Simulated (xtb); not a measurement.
xtb input (GFN2-xTB):

```bash
xtb mol.xyz --gfn 2 --sp --chrg 0 --uhf 2
```
mol.xyz:
```
6

O      1.51949972    -0.19014631     0.06236824
C      0.32979912    -0.04127022     0.01353669
C     -1.00244061    -0.54943688    -0.04873661
C     -0.83702727     0.77962319    -0.02676480
H     -1.73980978    -1.33933751    -0.08892498
H     -1.35817539     1.72701145    -0.03823258
```

Output:

```
           -------------------------------------------------
          |                Calculation Setup                |
           -------------------------------------------------

           -------------------------------------------------
          |                 G F N 2 - x T B                 |
           -------------------------------------------------

        Reference                      10.1021/acs.jctc.8b01176
      * Hamiltonian:
        H0-scaling (s, p, d)           1.850000    2.230000    2.230000
        zeta-weighting                 0.500000
      * Dispersion:
        s8                             2.700000
        a1                             0.520000
        a2                             5.000000
        s9                             5.000000
      * Repulsion:
        kExp                           1.500000    1.000000
        rExp                           1.000000
      * Coulomb:
        alpha                          2.000000
        third order                    shell-resolved
        anisotropic                    true
        a3                             3.000000
        a5                             4.000000
        cn-shift                       1.200000
        cn-exp                         4.000000
        max-rad                        5.000000

          ...................................................
          :                      SETUP                      :
          :.................................................:
          :  # basis functions                  18          :
          :  # atomic orbitals                  18          :
          :  # shells                           10          :
          :  # electrons                        20          :
          :  max. iterations                   250          :
          :  Hamiltonian                  GFN2-xTB          :
          :  restarted?                      false          :
          :  GBSA solvation                  false          :
          :  PC potential                    false          :
          :  electronic temp.          300.0000000     K    :
          :  accuracy                    1.0000000          :
          :  -> integral cutoff          0.2500000E+02      :
          :  -> integral neglect         0.1000000E-07      :
          :  -> SCF convergence          0.1000000E-05 Eh   :
          :  -> wf. convergence          0.1000000E-03 e    :
          :  Broyden damping             0.4000000          :
          :  net charge                          0          :
          :  unpaired electrons                  2          :
          ...................................................

 iter      E             dE          RMSdq      gap      omega  full diag
   1    -11.3766785 -0.113767E+02  0.504E+00    1.49       0.0  T
   2    -11.2482126  0.128466E+00  0.709E+00    0.36       1.0  T
   3    -11.4060225 -0.157810E+00  0.286E+00    0.80       1.0  T
   4    -11.4143160 -0.829348E-02  0.134E+00    0.42       1.0  T
   5    -11.4150011 -0.685101E-03  0.106E+00    0.38       1.0  T
   6    -11.4162857 -0.128464E-02  0.775E-01    0.30       1.0  T
   7    -11.4167123 -0.426555E-03  0.643E-01    0.27       1.0  T
   8    -11.4177106 -0.998286E-03  0.528E-02    0.16       1.0  T
   9    -11.4176681  0.424464E-04  0.139E-01    0.17       1.0  T
  10    -11.4177091 -0.410029E-04  0.579E-02    0.15       1.0  T
  11    -11.4177156 -0.646625E-05  0.310E-02    0.15       1.3  T
  12    -11.4177173 -0.171568E-05  0.176E-02    0.16       2.3  T
  13    -11.4177181 -0.818904E-06  0.166E-04    0.16     246.6  T
  14    -11.4177181  0.127201E-07  0.218E-03    0.16      18.7  T
  15    -11.4177181 -0.114685E-07  0.699E-04    0.16      58.4  T

   *** convergence criteria satisfied after 15 iterations ***

         #    Occupation            Energy/Eh            Energy/eV
      -------------------------------------------------------------
         1        2.0000           -0.7519879             -20.4626
       ...           ...                  ...                  ...
         5        2.0000           -0.5781094             -15.7312
         6        2.0000           -0.5417925             -14.7429
         7        2.0000           -0.5377107             -14.6319
         8        2.0000           -0.4613773             -12.5547
         9        2.0000           -0.4494655             -12.2306
        10        1.0000           -0.4036606             -10.9842
        11        0.9545           -0.2311079              -6.2888 (HOMO)
        12        0.0455           -0.2253258              -6.1314 (LUMO)
        13                          0.0039455               0.1074
        14                          0.0463227               1.2605
        15                          0.1117094               3.0398
        16                          0.3074473               8.3661
       ...                                ...                  ...
        18                          0.8333470              22.6765
      -------------------------------------------------------------
                  HL-Gap            0.0057821 Eh            0.1573 eV
             Fermi-level           -0.3273899 Eh           -8.9087 eV

 transition dipole moment (au) for excitation:          10          11
     X       Y       Z
   0.0043   0.0012  -0.1025  total (au/Debye):    0.103   0.261
 dE (eV)             :    4.695
 oscillator strength :  0.17111E-02

 SCC (total)                   0 d,  0 h,  0 min,  0.005 sec
 SCC setup                      ...        0 min,  0.000 sec (  2.333%)
 Dispersion                     ...        0 min,  0.000 sec (  1.067%)
 classical contributions        ...        0 min,  0.000 sec (  0.666%)
 integral evaluation            ...        0 min,  0.001 sec ( 10.661%)
 iterations                     ...        0 min,  0.003 sec ( 54.025%)
 molecular gradient             ...        0 min,  0.001 sec ( 18.192%)
 printout                       ...        0 min,  0.001 sec ( 12.760%)

         :::::::::::::::::::::::::::::::::::::::::::::::::::::
         ::                     SUMMARY                     ::
         :::::::::::::::::::::::::::::::::::::::::::::::::::::
         :: total energy             -11.243310548390 Eh    ::
         :: gradient norm              0.184865890862 Eh/a0 ::
         :: HOMO-LUMO gap              0.157338807577 eV    ::
         ::.................................................::
         :: SCC energy               -11.417717849294 Eh    ::
         :: -> isotropic ES            0.018877072508 Eh    ::
         :: -> anisotropic ES          0.000647923276 Eh    ::
         :: -> anisotropic XC          0.005598669324 Eh    ::
         :: -> dispersion             -0.002305499291 Eh    ::
         :: repulsion energy           0.174407300904 Eh    ::
         :: add. restraining           0.000000000000 Eh    ::
         :: total charge              -0.000000000000 e     ::
         :::::::::::::::::::::::::::::::::::::::::::::::::::::

           -------------------------------------------------
          |                Property Printout                |
           -------------------------------------------------

    * Orbital Energies and Occupations

         #    Occupation            Energy/Eh            Energy/eV
      -------------------------------------------------------------
         1        2.0000           -0.7519879             -20.4626
         2        2.0000           -0.6847170             -18.6321
         3        2.0000           -0.6021046             -16.3841
         4        2.0000           -0.5953516             -16.2003
         5        2.0000           -0.5781094             -15.7312
         6        2.0000           -0.5417925             -14.7429
Note: The following floating-point exceptions are signalling: IEEE_DENORMAL
normal termination of xtb
         7        2.0000           -0.5377107             -14.6319
         8        2.0000           -0.4613773             -12.5547
         9        2.0000           -0.4494655             -12.2306
        10        1.0000           -0.4036606             -10.9842
        11        0.9545           -0.2311079              -6.2888 (HOMO)
        12        0.0455           -0.2253258              -6.1314 (LUMO)
        13                          0.0039455               0.1074
        14                          0.0463227               1.2605
        15                          0.1117094               3.0398
        16                          0.3074473               8.3661
        17                          0.7408858              20.1605
        18                          0.8333470              22.6765
      -------------------------------------------------------------
                  HL-Gap            0.0057821 Eh            0.1573 eV
             Fermi-level           -0.3273899 Eh           -8.9087 eV

     #   Z          covCN         q      C6AA      α(0)
     1   8 O        0.856    -0.256    19.013     5.846
     2   6 C        2.815     0.296    21.977     7.681
     3   6 C        2.886    -0.106    30.687     9.082
     4   6 C        2.886    -0.106    30.687     9.082
     5   1 H        0.925     0.086     1.914     2.163
     6   1 H        0.925     0.086     1.914     2.163

 Mol. C6AA /au·bohr⁶  :        521.494472
 Mol. C8AA /au·bohr⁸  :      12936.727523
 Mol. α(0) /au        :         36.017481

Wiberg/Mayer (AO) data.
largest (>0.10) Wiberg bond orders for each atom

 ---------------------------------------------------------------------------
     #   Z sym  total        # sym  WBO       # sym  WBO       # sym  WBO
 ---------------------------------------------------------------------------
     1   8 O    2.213 --     2 C    1.825     4 C    0.174     3 C    0.174
     2   6 C    3.857 --     1 O    1.825     3 C    1.007     4 C    1.007
     3   6 C    3.520 --     4 C    1.385     2 C    1.007     5 H    0.943
                             1 O    0.174
     4   6 C    3.520 --     3 C    1.385     2 C    1.007     6 H    0.943
                             1 O    0.174
     5   1 H    0.991 --     3 C    0.943
     6   1 H    0.991 --     4 C    0.943
 ---------------------------------------------------------------------------

Topologies differ in total number of bonds
Writing topology from bond orders to xtbtopo.mol

molecular dipole:
                 x           y           z       tot (Debye)
 q only:       -0.687       0.086      -0.028
   full:       -0.738       0.092      -0.030       1.892
molecular quadrupole (traceless):
                xx          xy          yy          xz          yz          zz
 q only:       -1.691       0.426       1.670      -0.068       0.037       0.022
  q+dip:       -1.989       0.631       2.993      -0.035       0.072      -1.005
   full:       -2.709       0.687       2.713      -0.107       0.060      -0.004

           -------------------------------------------------
          | TOTAL ENERGY              -11.243310548390 Eh   |
          | GRADIENT NORM               0.184865890862 Eh/α |
          | HOMO-LUMO GAP               0.157338807577 eV   |
           -------------------------------------------------

------------------------------------------------------------------------
------------------------------------------------------------------------
 total:
 SCF:
```
